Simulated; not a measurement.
Consider the redistribution: `FBO[SiH3]` + `C[CH2][Al]([OH])[F]` → `CCBO[SiH3]` + `[OH][Al]([F])[F]`.

Program: an electronic-structure code. Geometries: PBE0-D4/def2-TZVP. ΔE: electronic, gas phase. CCSD(T)/CBS adds triple-zeta CCSD(T) − MP2 to the extrapolated MP2 energy (def2 sets, frozen cores). DFT in def2-TZVPP. One conformer a species, not always the lowest.

`FBO[SiH3]`:

Cartesian coordinates in Å:
```
F -2.186 -0.721 1.487
B -0.956 -0.694 1.000
O -0.667 0.213 0.053
Si 0.700 0.584 -0.803
H -0.153 -1.477 1.423
H 1.050 1.995 -0.517
H 1.813 -0.313 -0.401
H 0.398 0.413 -2.243
```

`C[CH2][Al]([OH])[F]`:

Z-matrix (Å, degrees):
```
C
C 1 1.529
H 1 1.092 2 111.7
H 1 1.092 2 111.7 3 119.3
H 1 1.094 2 111.6 3 -120.3
Al 2 1.940 1 115.7 3 -59.6
H 2 1.097 1 110.5 3 177.9
H 2 1.097 1 110.5 3 62.9
F 6 1.654 2 120.6 1 -179.7
O 6 1.690 2 120.8 1 0.4
H 10 0.956 6 124.0 2 179.9
```

`CCBO[SiH3]`:

Cartesian coordinates in Å:
```
C -1.824 1.624 -0.390
C -1.142 0.296 -0.702
B 0.255 0.085 -0.033
O 0.715 -1.170 0.198
Si 2.137 -1.731 0.825
H -2.750 1.751 -0.954
H -1.172 2.469 -0.627
H -2.076 1.701 0.671
H -0.952 0.232 -1.786
H -1.799 -0.553 -0.484
H 0.963 1.020 0.262
H 3.020 -0.598 1.205
H 2.800 -2.571 -0.202
H 1.824 -2.555 2.017
```

`[OH][Al]([F])[F]`:

Cartesian coordinates in Å:
```
O -0.960 -0.778 -0.123
Al 0.223 0.367 0.183
F -0.062 1.523 1.301
F 1.662 0.371 -0.600
H -0.863 -1.482 -0.761
```

CCSD(T)/CBS gives -31.2 kJ/mol.

(1) Another level gave -26.8 kJ/mol. Which?
A. CAM-B3LYP/def2-TZVPP
B. SCS-MP2/def2-TZVPP
C. PBE-D4/def2-TZVPP
D. RPA@PBE/def2-TZVPP

Largest T1 diagnostic among the species: 0.013.

Results:

(1) D. RPA@PBE/def2-TZVPP -26.8, CAM-B3LYP -22.5, SCS-MP2/def2-TZVPP -31.0, PBE-D4 -18.0 kJ/mol.

At CCSD(T), def2-SVP lies +16.5 kJ/mol from the extrapolated value and def2-TZVPP +3.4 kJ/mol. From BLYP to BHLYP (50 % exact exchange), in def2-TZVPP and without D4, ΔE moves by −5.2 kJ/mol.

CCSD(T)/CBS has its own doubt, a few kJ/mol and more with outer-core shells, so smaller differences from it don't rank the levels.

Wall times of runs on species here (5 to 14 atoms): PBE-D4/def2-TZVPP single point (4 runs), 1.2 to 3.2 s each; CCSD(T)/def2-SVP single point (4 runs), 1.2 to 9 s each; PBE0-D4/def2-TZVP relaxation (4 runs), 12 to 74 s each; PBE0-D4/def2-TZVP vibrational analysis (4 runs), 28 s to 4 min each. They ran on 2 to 4 threads of AMD EPYC 7R13 or Arm Neoverse V2 (where recorded). Some hosts were shared with other jobs. The program was a development build.
